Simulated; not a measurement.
Rh10+, 35 electrons, occupied as [Ar] 3d10 4s1 4p6 (not the ground configuration). All-electron calculation, scalar-relativistic Kohn-Sham, PBE, spin-polarised, spherical densities, finite nucleus; open shells are filled with parallel spins first (spin-orbit coupling, left out, can overturn this in heavy ions); Fermi nuclear charge, rms radius 4.4945 fm. Program: a radial shooting solver on a logarithmic mesh with Libxc functionals.

Unscreened Slater integrals over Kohn-Sham orbitals (hartree). They are taken over the spin-up orbitals.

\begin{tabular}{lr}
integral & value \\ \hline
F0(4p,4p) & 0.93266 \\
F2(4p,4p) & 0.49558 \\
F0(4p,4s) & 0.95808 \\
G1(4p,4s) & 0.65654 \\
F0(4p,3d) & 1.1930 \\
F2(4p,3d) & 0.30500 \\
G1(4p,3d) & 0.10029 \\
G3(4p,3d) & 0.098251 \\
F0(4p,3p) & 1.1838 \\
F2(4p,3p) & 0.31827 \\
G0(4p,3p) & 0.083718 \\
G2(4p,3p) & 0.10043 \\
F0(4s,4s) & 0.98637 \\
F0(4s,3d) & 1.2466 \\
G2(4s,3d) & 0.10936 \\
F0(4s,3p) & 1.2368 \\
G1(4s,3p) & 0.10816 \\
F0(3d,3d) & 2.4750 \\
F2(3d,3d) & 1.2297 \\
F4(3d,3d) & 0.78368 \\
F0(3d,3p) & 2.3741 \\
F2(3d,3p) & 1.1486 \\
G1(3d,3p) & 1.3276 \\
G3(3d,3p) & 0.84950 \\
F0(3p,3p) & 2.3164 \\
F2(3p,3p) & 1.1671 \\
\end{tabular}

Cost: the run behind this took 0.25 s of wall time on one thread (processor not recorded).
